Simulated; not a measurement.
Computed with an electronic-structure code on PBE0-D4/def2-TZVP structures; ΔE is electronic, products minus reactants. CCSD(T)/CBS adds triple-zeta CCSD(T) − MP2 to the extrapolated MP2 energy (def2 sets, frozen cores). Functionals use def2-TZVPP. B3LYP here is the variant with VWN-RPA as its local correlation; programs differ in this. For Ge outer-core shells are correlated without core-valence functions, which leaves a few kJ/mol of doubt a bond. Scalar relativity is left out up to krypton. Each species was taken in one conformer, which may not be the lowest.

Consider the ligand exchange at a Ge–O bond: `[F][GeH]([F])[O][SiH3]` + `CCO` → `CC[O][GeH]([F])[F]` + `O[SiH3]`.

`[F][GeH]([F])[O][SiH3]`:

```xyz
9

F    -1.719    0.828    1.525
Ge   -0.027    0.949    1.258
F     0.662   -0.253    2.274
O     0.296    0.522   -0.387
Si    0.113   -0.807   -1.352
H     0.486    2.331    1.615
H    -0.754   -1.814   -0.689
H    -0.506   -0.363   -2.624
H     1.448   -1.393   -1.620
```

`CCO`:

Z-matrix (Å, degrees):
```
C
C 1 1.513
H 1 1.092 2 110.6
H 1 1.093 2 110.8 3 120.4
H 1 1.095 2 111.1 3 -120.1
O 2 1.413 1 112.9 3 56.8
H 2 1.099 1 110.2 3 -178.8
H 2 1.093 1 110.3 3 -60.9
H 6 0.961 2 108.2 1 58.8
```

`CC[O][GeH]([F])[F]`:

Z-matrix (Å, degrees):
```
C
C 1 1.507
H 1 1.091 2 110.4
H 1 1.092 2 110.6 3 -120.0
H 1 1.093 2 110.2 3 119.9
O 2 1.426 1 108.3 3 60.0
H 2 1.098 1 110.2 3 -179.4
H 2 1.096 1 110.5 3 -60.5
Ge 6 1.740 2 120.6 1 180.0
F 9 1.723 6 108.7 2 54.3
F 9 1.712 6 105.2 2 167.9
H 9 1.525 6 116.9 2 -69.3
```

`O[SiH3]`:

Z-matrix (Å, degrees):
```
Si
O 1 1.648
H 1 1.489 2 111.7
H 1 1.489 2 111.7 3 120.9
H 1 1.481 2 105.9 3 -119.6
H 2 0.957 1 117.9 3 -60.5
```

Is it downhill or uphill in electronic energy at CCSD(T)/CBS, and by how much? (An estimate is asked.)

Computed: Uphill: ΔE = +16.6 kJ/mol.

What do these levels give: revPBE-D4, r2SCAN-D4, CAM-B3LYP-D4, ωB97M-V, B2PLYP, PBE, revPBE, BLYP, B3LYP, CCSD/def2-SVP, HF/CBS(def2), MP2/CBS(def2)? (Estimate.)

The program gave: revPBE-D4 13.1, r2SCAN-D4 14.9, CAM-B3LYP-D4 17.1, ωB97M-V 16.7, B2PLYP 16.1, PBE 13.6, revPBE 14.0, BLYP 14.0, B3LYP 16.3, CCSD/def2-SVP 23.2, HF/CBS(def2) 24.4, MP2/CBS(def2) 15.2 kJ/mol.

Largest T1 diagnostic among the species: 0.012.

From BLYP to BHLYP (50 % exact exchange), in def2-TZVPP and without D4, ΔE moves by +5.2 kJ/mol. Leaving LDA and LC-ωPBE aside and taking each functional with its dispersion term where it has one, the values, not all of them listed here, spread over 7.3 kJ/mol, from revPBE-D4 to BHLYP-D4.

Wall-clock times of runs on species here (6 to 12 atoms): revPBE-D4/def2-TZVPP single point (4 runs), 0.8 to 15 s each on 2 to 4 threads, plus one NVIDIA H100 GPU for one of the runs; B3LYP-D4/def2-TZVPP single point (4 runs), 1.2 to 27 s each on 2 to 4 threads, plus one NVIDIA H100 GPU for one of the runs; wB97M-V/def2-TZVPP single point (4 runs), 3.9 to 66 s each on 2 to 4 threads, plus one NVIDIA H100 GPU for one of the runs; PBE0-D4/def2-TZVP vibrational analysis (3 runs), 22 s to 2.6 min each on 2 threads, plus one NVIDIA H100 GPU for one of the runs. The processor wasn't recorded. Some GPUs were shared with other jobs. The program was a development build.
